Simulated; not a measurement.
Values are calculated unless marked as measured or tabulated.
Species: the technetium ion Tc5+. Configuration: [Ar] 3d10 4s1 4p6 4d2 5s1 (not the ground configuration).

Level of theory: scalar-relativistic Kohn-Sham, r2SCAN, spin-unpolarised, spherical densities, finite nucleus; meta-GGA in the generalised Kohn-Sham scheme; Fermi nuclear charge, rms radius 4.4112 fm (a radial shooting solver on a logarithmic mesh with Libxc functionals).

Energy parts (eV):
| part | energy |
|---|---|
| total | -116389.762 |
| kinetic | 120191.654 |
| electron-nucleus | -277686.216 |
| Hartree | 44533.494 |
| exchange-correlation | -3428.695 |

Orbitals (lengths in bohr, moments of r in powers of bohr; r(90%) holds 90 % of the orbital's charge):
orbital  occ.  eigenvalue (eV)  r(90%)
1s          2        -20991.08  0.0614
2s          2        -3074.020   0.231
2p          6        -2756.821   0.212
3s          2        -603.8130   0.611
3p          6        -498.6612   0.626
3d         10        -329.1115   0.633
4s          1        -145.2958    1.48
4p          6        -114.9467    1.61
4d          2         -69.7492    2.00
5s          1         -51.2905    3.19
5p          0         -42.4324    3.50

The highest occupied level is 5s at -51.290 eV. The density falls to 0.001 e/bohr^3 at r = 3.42 bohr.

The run behind this took 0.1 s on one thread (processor not recorded).
